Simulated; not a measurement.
Consider the redistribution: `C[Si](C)(N)F` + `C=C([SiH3])OC` → `CO[Si](C)(N)F` + `C=C(C)[SiH3]`.

Calculated with an electronic-structure code (gas phase, PBE0-D4/def2-TZVP geometries, no zero-point term in ΔE). CCSD(T)/CBS adds triple-zeta CCSD(T) − MP2 to the extrapolated MP2 energy (def2 sets, frozen cores). DFT in def2-TZVPP. Each species was taken in one conformer, which may not be the lowest.

`C[Si](C)(N)F`:

Cartesian coordinates in Å:
```
C 0.072 0.151 1.709
Si 0.038 -0.409 -0.060
C 0.991 0.667 -1.234
N -1.585 -0.497 -0.582
F 0.768 -1.849 -0.084
H -0.331 1.161 1.810
H 1.094 0.147 2.097
H -0.521 -0.515 2.342
H 0.615 1.692 -1.220
H 0.913 0.291 -2.258
H 2.050 0.684 -0.970
H -2.297 -0.899 0.007
H -1.808 -0.624 -1.555
```

`C=C([SiH3])OC`:

Cartesian coordinates in Å:
```
C 1.308 0.246 0.477
C 0.200 -0.179 -0.137
Si 0.227 -1.526 -1.444
O -1.054 0.285 0.085
C -1.202 1.303 1.049
H 2.258 -0.200 0.216
H 1.319 1.022 1.233
H -0.620 -2.670 -1.018
H 1.631 -1.976 -1.619
H -0.300 -1.004 -2.732
H -2.264 1.540 1.087
H -0.636 2.197 0.767
H -0.866 0.963 2.034
```

`CO[Si](C)(N)F`:

Z-matrix (Å, degrees):
```
C
O 1 1.411
H 1 1.092 2 108.4
H 1 1.094 2 110.6 3 119.0
H 1 1.095 2 111.5 3 -119.9
Si 2 1.629 1 125.1 3 156.6
N 6 1.703 2 110.7 1 -49.8
C 6 1.845 2 105.8 1 -178.3
F 6 1.602 2 110.7 1 64.1
H 7 1.006 6 121.0 2 141.4
H 7 1.005 6 122.9 2 -62.5
H 8 1.092 6 110.8 2 -55.1
H 8 1.093 6 110.7 2 64.6
H 8 1.092 6 110.7 2 -175.6
```

`C=C(C)[SiH3]`:

```xyz
12

C     0.194   -1.536   -0.414
C     0.118   -0.232   -0.152
C     0.968    0.773   -0.868
Si   -1.081    0.378    1.146
H    -0.420   -2.266    0.103
H     0.881   -1.926   -1.163
H     0.351    1.514   -1.386
H     1.619    0.296   -1.605
H     1.597    1.330   -0.165
H    -0.356    1.114    2.219
H    -1.810   -0.772    1.741
H    -2.060    1.326    0.545
```

| level | ΔE (kJ/mol) |
| --- | --- |
| PBE0-D4 | -112.1 |
| PBE0 | -111.5 |

Problem. What does CCSD(T)/CBS give? (Best estimate.)

Solution. The program gave: -123.6 kJ/mol. The listed levels differ from it by 11.5, 12.1 kJ/mol.

Largest T1 diagnostic among the species: 0.013.

From PBE to PBE0 (25 % exact exchange), in def2-TZVPP and without D4, ΔE moves by −9.5 kJ/mol. In def2-TZVPP, CCSD(T) changes the Hartree–Fock value by +16.0 kJ/mol (the triples alone add +3.8 kJ/mol) and MP2 changes it by +13.4 kJ/mol.

CCSD(T)/CBS has its own doubt, a few kJ/mol and more with outer-core shells, so smaller differences from it don't rank the levels.

Wall-clock times of runs on species here (12 to 14 atoms): PBE0-D4/def2-TZVPP single point (4 runs), 1.9 to 3.7 s each on 2 to 4 threads, plus one NVIDIA H100 GPU for one of the runs; PBE0-D4/def2-TZVP relaxation (4 runs), 22 to 46 s each on 2 to 4 threads, plus one NVIDIA H100 GPU for one of the runs; CCSD(T)/def2-TZVPP single point (4 runs), 8 s to 3.9 min each on 2 to 4 threads, plus one NVIDIA H100 GPU for one of the runs; PBE0-D4/def2-TZVP vibrational analysis (2 runs), 2.5 to 3 min each on 2 to 4 threads. They ran on various AMD EPYC, Arm Neoverse and Intel Xeon processors. The hosts and some GPUs were shared, so the times are rough. The program was a development build.
